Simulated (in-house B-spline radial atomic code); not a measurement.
Orbital energies and mean radii along the 86-electron series, configuration [Xe] 4f14 5d10 5f6 6s2. The effective charge is n√(-2ε), a non-relativistic measure. Computed with a B-spline radial code for spherical atoms: non-relativistic Hartree-Fock, average of the configuration, point nuclei.

For ions that NIST doesn't list, the configuration is carried over from the isoelectronic series.

This level leaves out relativity, spin-orbit splitting included, which matters for heavy ions.

| ion | Z | energy of 4p (Eh) | mean radius of 4p (bohr) | energy of 6s (Eh) | mean radius of 6s (bohr) | energy of 4d (Eh) | mean radius of 4d (bohr) | energy of 5d (Eh) | mean radius of 5d (bohr) | effective charge of 4p |
| --- | --- | --- | --- | --- | --- | --- | --- | --- | --- | --- |
| Sg20+ | 106 | -77.11 | 0.29987 | -15.098 | 1.0801 | -65.234 | 0.29165 | -23.718 | 0.63348 | 49.674 |
| Bh21+ | 107 | -80.263 | 0.29611 | -16.173 | 1.0554 | -68.197 | 0.28771 | -25.3 | 0.62105 | 50.68 |
| Hs22+ | 108 | -83.484 | 0.29245 | -17.279 | 1.0319 | -71.227 | 0.28387 | -26.926 | 0.60913 | 51.686 |
| Mt23+ | 109 | -86.771 | 0.28887 | -18.415 | 1.0096 | -74.324 | 0.28014 | -28.595 | 0.59769 | 52.694 |
| Ds24+ | 110 | -90.125 | 0.28538 | -19.58 | 0.98839 | -77.486 | 0.27649 | -30.307 | 0.5867 | 53.703 |
| Rg25+ | 111 | -93.545 | 0.28197 | -20.776 | 0.96813 | -80.715 | 0.27294 | -32.061 | 0.57614 | 54.712 |
| Cn26+ | 112 | -97.032 | 0.27863 | -22.001 | 0.94879 | -84.01 | 0.26948 | -33.857 | 0.56597 | 55.723 |
| Fl28+ | 114 | -104.2 | 0.27218 | -24.539 | 0.91257 | -90.796 | 0.2628 | -37.577 | 0.54674 | 57.745 |
| Mc29+ | 115 | -107.88 | 0.26907 | -25.853 | 0.89559 | -94.287 | 0.25958 | -39.5 | 0.53763 | 58.756 |
| Lv30+ | 116 | -111.63 | 0.26602 | -27.196 | 0.87929 | -97.843 | 0.25644 | -41.464 | 0.52884 | 59.769 |
| Ts31+ | 117 | -115.45 | 0.26304 | -28.568 | 0.86364 | -101.46 | 0.25338 | -43.471 | 0.52035 | 60.781 |
| Og32+ | 118 | -119.33 | 0.26012 | -29.969 | 0.84858 | -105.15 | 0.25038 | -45.519 | 0.51215 | 61.794 |

Question: How does the screening of 4p change?

Answer: Z less the effective charge goes from 56.33 at Z = 106 to 56.21 at Z = 118.

Cost: 12 timed runs behind this took 0.07 to 0.27 s of wall time each (median 0.12 s), on one thread (processor not recorded).
